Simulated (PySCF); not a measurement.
Relativistic effects on the NMR shieldings of [WH(CO)5]- ([H][W-](<-[C-]#[O+])(<-[C-]#[O+])(<-[C-]#[O+])(<-[C-]#[O+])<-[C-]#[O+], [C₅HO₅W]-)

Geometry:
| atom | x (Å) | y (Å) | z (Å) |
| --- | --- | --- | --- |
| W1 | 0.010 | -0.005 | 0.120 |
| H2 | -0.007 | -0.017 | 1.954 |
| C3 | 0.016 | -0.004 | -1.900 |
| O4 | 0.016 | -0.009 | -3.062 |
| C5 | 2.053 | 0.004 | 0.281 |
| O6 | 3.201 | 0.008 | 0.408 |
| C7 | -2.034 | -0.015 | 0.260 |
| O8 | -3.183 | -0.020 | 0.377 |
| C9 | 0.002 | 2.032 | 0.327 |
| O10 | -0.003 | 3.174 | 0.498 |
| C11 | 0.020 | -2.044 | 0.313 |
| O12 | 0.024 | -3.187 | 0.475 |

Total charge -1.

Calculated values (PySCF 2.14.0): GIAO shieldings, PBE0/pcSseg-1 (x2c-TZVPall-2c with s functions decontracted on W), gas phase, Gaussian nuclear model, structure from PBE0-D3(BJ)/def2-SVP.

Equivalent atoms are averaged.

Isotropic shieldings, spin-free X2C:
```json
{"atoms": "W1", "σ (ppm)": "5034"}
{"atoms": "O4", "σ (ppm)": "-76.0"}
{"atoms": "O6/O8/O10/O12", "σ (ppm)": "-77.4"}
{"atoms": "C3", "σ (ppm)": "-45.3"}
{"atoms": "C5/C7/C9/C11", "σ (ppm)": "-43.7"}
{"atoms": "H2", "σ (ppm)": "34.56"}
```

(1) What does spin–orbit coupling add to each value?

(2) How much does spin–orbit coupling lower the total energy, and what happens to the HOMO–LUMO gap?

## Answers

(1) 
```json
{"atoms": "W1", "place against the nearest atom past Zn": "itself", "spin change": "+3556", "σ, full (ppm)": "8590"}
{"atoms": "O4", "place against the nearest atom past Zn": "2 bonds away", "spin change": "-2.9", "σ, full (ppm)": "-78.9"}
{"atoms": "O6/O8/O10/O12", "place against the nearest atom past Zn": "2 bonds away", "spin change": "-2.5", "σ, full (ppm)": "-79.9"}
{"atoms": "C3", "place against the nearest atom past Zn": "bonded", "spin change": "+11.4", "σ, full (ppm)": "-34.0"}
{"atoms": "C5/C7/C9/C11", "place against the nearest atom past Zn": "bonded", "spin change": "+10.7", "σ, full (ppm)": "-33.0"}
{"atoms": "H2", "place against the nearest atom past Zn": "bonded", "spin change": "+1.00", "σ, full (ppm)": "35.56"}
```

Spin change: spin–orbit X2C less spin-free X2C; at a heavy nucleus it also holds the spin-dependent field terms, which shield all compounds of the element alike (a few ppm at F already). Among H and C the largest spin change is at C3 (bonded): shielded by 11.4 ppm, so its chemical shift falls against a spin-free estimate.

(2) With screened-nuclear spin–orbit coupling the energy falls by 323.3 eV, nearly all of it in the cores of the heavy atoms; the gap goes from 4.80 to 4.70 eV.

Run times: of two timed runs behind this (inputs of 12 atoms), the shorter took 3 min of wall time and the longer 13 min, on one thread of Arm Neoverse V2. The hosts were shared with other jobs.
